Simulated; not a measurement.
Species: BiF, charge 0, multiplicity 3. 
Coordinates optimised at B3LYP-D3(BJ)/def2-TZVP:
SMILES: [F][Bi]
```xyz
2

Bi     0.0000     0.0000    -0.1997
F      0.0000     0.0000     1.8414
```
Charge 0, spin multiplicity 3.

Property: vertical electron affinity (to the doublet state of charge -1; a negative value means that the extra electron is unbound and the number depends on the basis; each state is the SCF solution reached for its spin), in eV. Frozen core in correlated methods unless marked; unrestricted references for open shells; no spin-orbit coupling. Frozen are the shells of the preceding noble gas and the d and f shells that filled before the atom's block. Past Kr the def2 sets carry scalar-relativistic core potentials. Anions need diffuse functions: plain sets have none, and the def2-D sets add few, on some elements no p functions. 

| level | program | vertical electron affinity (eV) |
|---|---|---|
| CAM-B3LYP/def2-TZVPD | unnamed code | 1.10 |
| wB97X-V/def2-TZVPD | unnamed code | 1.05 |
| wB97X/def2-TZVPD | unnamed code | 1.21 |
| CCSD/def2-QZVPPD | unnamed code | … |
| CCSD(T)/def2-TZVPPD | unnamed code | 0.82 |
| CCSD(T)/def2-QZVPPD | unnamed code | … |

Problem. Complete the blanks.

Solution. 
- CCSD/def2-QZVPPD, vertical electron affinity (eV): 0.92
- CCSD(T)/def2-QZVPPD, vertical electron affinity (eV): 0.95
